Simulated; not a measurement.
`CC#[C][Zn][Cl]` + H–F → `[F][Zn][Cl]` + `C#CC`  (ligand exchange at a Zn–C bond)

Computed with an electronic-structure code on PBE0-D4/def2-TZVP structures; ΔE is electronic, products minus reactants. CBS: MP2 limit from def2 TZ/QZ plus the TZ coupled-cluster correction, frozen cores. This one scheme is used for every species. Functionals use def2-TZVPP. B3LYP here is the variant with VWN-RPA as its local correlation; programs differ in this. HSE06 is defined as in plane-wave codes. Scalar relativity is left out up to krypton.

```
             level  ΔE (kcal/mol)  difference from CCSD(T)/CBS
            PBE-D4           -1.7                          2.0
          B3LYP-D4           -3.3                          0.4
        r2SCAN0-D4           -1.7                          2.0
          HSE06-D4           -1.0                          2.7
           ωB97X-V           -3.5                          0.2
           ωB97M-V           -2.5                          1.2
             B3LYP           -4.4                         -0.7
           r2SCANh           -2.3                          1.4
           LC-ωPBE           -3.4                          0.3
SCS-MP2/def2-QZVPP           -3.6                          0.1
       CCSD(T)/CBS           -3.7                            0
```

What do rigid-rotor, harmonic-oscillator terms from PBE0-D4/def2-TZVP frequencies (298.15 K, 1 bar) make of the CCSD(T)/CBS value? (Estimate.)

Computed: ΔZPE = +0.8 kcal/mol, ΔH = -3.7 kcal/mol, ΔS = 4 J/(mol·K), ΔG = -4.0 kcal/mol.

Largest T1 diagnostic among the species: 0.016.

In def2-TZVPP, CCSD(T) changes the Hartree–Fock value by +5.7 kcal/mol (the triples alone add +1.1 kcal/mol) and MP2 changes it by +7.2 kcal/mol. Leaving LDA and LC-ωPBE aside and taking each functional with its dispersion term where it has one, the values, not all of them listed here, spread over 3.5 kcal/mol, from B97M-V to PBE-QIDH. LDA lies +2.3 kcal/mol from PBE without D4.

CCSD(T)/CBS has its own doubt, a few kJ/mol, so smaller differences from it don't rank the levels.

Wall-clock times of runs on species here (2 to 8 atoms): CCSD(T)/def2-QZVPP single point, 0.75 s on 2 threads; PBE0-D4/def2-TZVPP single point (4 runs), 0.15 to 3.2 s each on 2 to 4 threads; B3LYP-D4/def2-TZVPP single point (4 runs), 0.25 to 5.5 s each on 2 to 4 threads; B97M-V/def2-TZVPP single point (4 runs), 0.45 to 9 s each on 2 to 4 threads; CCSD(T)/def2-TZVPP single point (2 runs), 0.25 to 7 s each on 2 to 4 threads; PBE0-D4/def2-TZVP vibrational analysis (4 runs), 1.2 s to 1.9 min each on 2 to 4 threads. They ran on Arm Neoverse V1 or Arm Neoverse V2 (where recorded). Some hosts were shared, so the times are rough. The program was a development build.
